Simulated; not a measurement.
The aim was a calculation of N2O, singlet, at a GFN2-xTB geometry with HF/aug-cc-pVDZ.

The program was given this input:
Input:
```yaml
crystal:
  periodic: [false, false, false]
  atoms:
    - {symbol: N, position_ang: [-0.00000000, -0.00000000, -1.17224503]}
    - {symbol: N, position_ang: [-0.00000000, -0.00000000, -0.06654726]}
    - {symbol: O, position_ang: [0.00000000, 0.00000000, 1.08394325]}
basis:
  gaussian:
    orbitals: aug-cc-pVDZ
hamiltonian:
  xc: hf
kpoints:
  mp_grid: {grid: [1, 1, 1]}
```

What the program printed (banner, timings and long lists left out):

```
Error: invalid value for `basis.gaussian`: such a run doesn't read kpoints; remove what it names
```

### Question
Diagnose this run.

### Answer
A plane-wave key was typed in a Gaussian-basis run. The program stops before any SCF cycle: `Error: invalid value for 'basis.gaussian': such a run doesn't read kpoints; remove what it names`. Mend: drop it.
```diff
   xc: hf
-kpoints:
-  mp_grid: {grid: [1, 1, 1]}
```
The mended run converges to -183.71198 Eh.
